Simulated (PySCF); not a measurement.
Working out the ionisation energy of Po

Po [Xe] 4f14 5d10 6s2 6p4 (3P) → Po⁺ [Xe] 4f14 5d10 6s2 6p3 (4S). All numbers are calculated (PySCF 2.14, a scalar-relativistic core potential, in cc-pVTZ-PP with ECP60MDF). Frozen: 5s2 5p6 5d10. Energies in hartree (1 hartree = 27.21139 eV):

```json
{"part": "UHF", "Po (lower)": "-236.725625", "Po⁺ (upper)": "-236.457496"}
{"part": "CCSD correlation", "Po (lower)": "-0.087408", "Po⁺ (upper)": "-0.060757"}
{"part": "(T)", "Po (lower)": "-0.002356", "Po⁺ (upper)": "-0.001450"}
```

**Question.** What does Hartree-Fock give?

**Answer.** (-236.457496) − (-236.725625) = 0.268129 hartree = 7.296 eV.

**Question.** What do CCSD and CCSD(T) give?

**Answer.** The CCSD correlation energies differ by 0.026651 hartree = 0.725 eV and the triples by 0.000906 hartree = 0.025 eV, so CCSD gives 8.021 eV and CCSD(T) 8.046 eV.

Reference: 8.418 eV (measured; NIST Atomic Spectra Database, ionization energies), between the lowest levels; spin-orbit coupling is absent from the calculation.

What remains against the reference includes basis incompleteness, the frozen core and higher excitations.

Of two of the runs behind this (PySCF), the shorter needed 0.33 s of wall time and the longer 0.4 s, on one thread of Arm Neoverse V1. The hosts were shared, so the times are rough. Work shared with other runs, such as the integrals, isn't counted.
